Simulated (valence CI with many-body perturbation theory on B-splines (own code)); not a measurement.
# Ds XXIX: M1 decay

Method: valence CI with perturbative core correlation (CI+MBPT): four valence electrons over a frozen Dirac-Fock core [Xe] 4f14 5d10, radial functions for each j: 7 s, 7 p, 7 d, 7 f, 4 g, 2 h, with the one-electron correlation potential Σ1, the two-electron term Σ2, the three-electron term Σ3, Breit, model QED; selected CI, second order for the rest, scaled by the run's own slope (own B-spline code, finite nucleus).

The last digits are not significant, and no measured levels were compared; by estimate large intervals hold to a few tenths of a per cent, small ones and those within an open d or f shell to about a per cent. The start configuration was taken from a lighter ion of the sequence.

Lines 51 to 100 of 120 in falling wavelength, among levels below 289730 cm⁻¹, chosen from the decays that carry over 1 % of a level's rate. Wavelengths and rates use the calculated energies. Weak lines are less certain than strong ones. Lines between different terms over intervals too small for the method are left out, as are lines whose strength nearly cancels. Where a level lies close to another of its J and parity, the split of strength between their lines is uncertain.

Levels are named by their leading jj configuration (3d3/2^4 stands for four electrons in 3d with j = 3/2), which in mixed levels can hold well under half, so a name can repeat and another be missing. Letters in brackets count levels of one name in rising energy.

```tsv
λ vac (nm)	Upper	Lower	Type	A (s⁻¹)	Branch %
200.2	(5f5/2^2 5f7/2^2) J=4 [a]	(5f5/2^3 5f7/2) J=3 [b]	M1	3.09e+02	1.8
199.9	(5f5/2^2 5f7/2^2) J=7 [a]	(5f5/2^3 5f7/2) J=6 [a]	M1	2.59e+03	64.0
197.8	(5f5/2^2 5f7/2^2) J=8 [a]	(5f5/2^3 5f7/2) J=7	M1	1.11e+03	32.4
195.7	(5f5/2^3 5f7/2) J=3 [b]	(5f5/2^4) J=2	M1	3.50e+03	85.7
190.9	(5f5/2^2 5f7/2^2) J=1	(5f5/2^3 5f7/2) J=2 [b]	M1	2.07e+03	5.8
190.6	(5f5/2^2 5f7/2^2) J=5 [b]	(5f5/2^3 5f7/2) J=5 [b]	M1	8.64e+02	1.5
189.2	(5f5/2^2 5f7/2^2) J=4 [a]	(5f5/2^3 5f7/2) J=3 [a]	M1	1.68e+03	9.9
188.6	(5f5/2^2 5f7/2^2) J=2 [a]	(5f5/2^3 5f7/2) J=3 [b]	M1	9.61e+02	7.8
186.8	(5f5/2^2 5f7/2 6s) J=3 [c]	(5f5/2^3 6s) J=2 [b]	M1	1.40e+03	2.0
185.4	(5f5/2 5f7/2 6s^2) J=5	(5f5/2^3 5f7/2) J=5 [b]	M1	4.68e+02	2.7
182.3	(5f5/2^2 5f7/2^2) J=6 [b]	(5f5/2^3 5f7/2) J=5 [b]	M1	1.20e+03	10.2
181.5	(5f5/2^2 5f7/2^2) J=2 [b]	(5f5/2^3 5f7/2) J=2 [b]	M1	2.70e+03	19.8
181.4	(5f5/2^2 5f7/2 6s) J=2 [b]	(5f5/2^3 6s) J=2 [a]	M1	1.04e+03	2.4
179.0	(5f5/2^2 5f7/2^2) J=3 [a]	(5f5/2^3 5f7/2) J=2 [a]	M1	3.06e+03	12.6
178.9	(5f5/2^2 5f7/2^2) J=2 [a]	(5f5/2^3 5f7/2) J=3 [a]	M1	1.26e+03	10.3
177.1	(5f5/2^3 5f7/2) J=2 [b]	(5f5/2^4) J=2	M1	6.66e+02	56.5
176.1	(5f5/2^2 5f7/2^2) J=3 [a]	(5f5/2^3 5f7/2) J=3 [a]	M1	1.94e+03	8.0
175.3	(5f5/2^2 5f7/2 6s) J=3 [d]	(5f5/2^3 6s) J=3	M1	1.33e+03	1.9
175.3	(5f5/2^2 5f7/2 6s) J=2 [c]	(5f5/2^3 6s) J=2 [b]	M1	6.75e+02	2.2
174.6	(5f5/2^2 5f7/2 6s) J=3 [b]	(5f5/2^3 6s) J=2 [a]	M1	1.85e+03	2.2
174.4	(5f5/2^3 5f7/2) J=5 [c]	(5f5/2^3 5f7/2) J=4 [a]	M1	3.34e+02	2.6
171.8	(5f5/2^2 5f7/2 6s) J=1 [a]	(5f5/2^3 6s) J=1	M1	2.19e+03	9.0
171.3	(5f5/2^3 5f7/2) J=4 [a]	(5f5/2^4) J=4	M1	3.19e+03	78.7
171.2	(5f5/2^2 5f7/2^2) J=5 [b]	(5f5/2^2 6s^2) J=4	M1	1.06e+03	1.9
170.3	(5f5/2^2 5f7/2^2) J=6 [a]	(5f5/2^3 5f7/2) J=5 [a]	M1	6.88e+03	88.8
167.3	(5f5/2^2 5f7/2^2) J=5 [a]	(5f5/2^3 5f7/2) J=6 [a]	M1	1.74e+02	1.6
167.0	(5f5/2 5f7/2 6s^2) J=5	(5f5/2^2 6s^2) J=4	M1	2.73e+03	15.8
165.4	(5f5/2^2 5f7/2^2) J=2 [b]	(5f5/2^3 5f7/2) J=3 [b]	M1	5.84e+02	4.3
165.1	(5f5/2^2 5f7/2 6s) J=5 [a]	(5f5/2^3 6s) J=4	M1	4.26e+03	82.5
162.5	(5f5/2^2 5f7/2^2) J=9	(5f5/2^3 5f7/2) J=8	M1	2.83e+03	98.5
160.3	(5f5/2^2 5f7/2^2) J=2 [a]	(5f5/2^3 5f7/2) J=1 [a]	M1	4.03e+03	33.0
160.2	(5f5/2^2 5f7/2^2) J=2 [b]	(5f5/2^3 5f7/2) J=2 [a]	M1	1.29e+03	9.5
160.1	(5f5/2^2 5f7/2^2) J=4 [a]	(5f5/2^3 5f7/2) J=4 [a]	M1	4.46e+03	26.3
158.6	(5f5/2^2 5f7/2^2) J=4 [b]	(5f5/2^3 5f7/2) J=3 [b]	M1	1.14e+03	4.5
155.6	(5f5/2^2 5f7/2 6s) J=3 [d]	(5f5/2^3 6s) J=2 [b]	M1	1.28e+03	1.8
153.7	(5f5/2^2 5f7/2^2) J=5 [a]	(5f5/2^3 5f7/2) J=4 [a]	M1	3.44e+03	31.4
152.2	(5f5/2 5f7/2^2 6s) J=7 [a]	(5f5/2^2 5f7/2 6s) J=6 [a]	M1	5.84e+03	45.5
152.0	(5f5/2^2 5f7/2 6s) J=5 [b]	(5f5/2^3 6s) J=5	M1	2.52e+03	23.2
151.6	(5f5/2^2 5f7/2^2) J=4 [b]	(5f5/2^3 5f7/2) J=3 [a]	M1	1.27e+03	5.0
151.6	(5f5/2^2 5f7/2^2) J=8 [b]	(5f5/2^3 5f7/2) J=7	M1	1.45e+03	68.8
149.0	(5f5/2^2 5f7/2^2) J=1	(5f5/2^3 5f7/2) J=1 [a]	M1	2.29e+03	6.4
148.3	(5f5/2^2 5f7/2 6s) J=2 [c]	(5f5/2^3 6s) J=2 [a]	M1	6.33e+02	2.1
148.2	(5f5/2^2 5f7/2^2) J=2 [c]	(5f5/2^3 5f7/2) J=3 [b]	M1	1.60e+03	1.6
147.7	(5f5/2^3 5f7/2) J=6 [b]	(5f5/2^3 5f7/2) J=5 [a]	M1	1.62e+02	1.3
147.3	(5f5/2^2 5f7/2 6s) J=0	(5f5/2^3 6s) J=1	M1	1.91e+03	7.2
147.1	(5f5/2^3 5f7/2) J=3 [a]	(5f5/2^4) J=4	M1	9.76e+02	68.4
143.9	(5f5/2^2 5f7/2^2) J=2 [c]	(5f5/2^3 5f7/2) J=2 [a]	M1	2.04e+03	2.0
143.8	(5f5/2^2 5f7/2 6s) J=1 [b]	(5f5/2^3 6s) J=2 [a]	M1	8.78e+02	1.4
143.0	(5f5/2^3 5f7/2) J=5 [c]	(5f5/2^3 5f7/2) J=5 [a]	M1	1.61e+02	1.2
142.1	(5f5/2^2 5f7/2^2) J=2 [c]	(5f5/2^3 5f7/2) J=3 [a]	M1	1.51e+03	1.5
```

The run behind this took 3 min (wall time) on one thread of Intel Xeon at 2.3 GHz. The host was shared, so the time is rough.
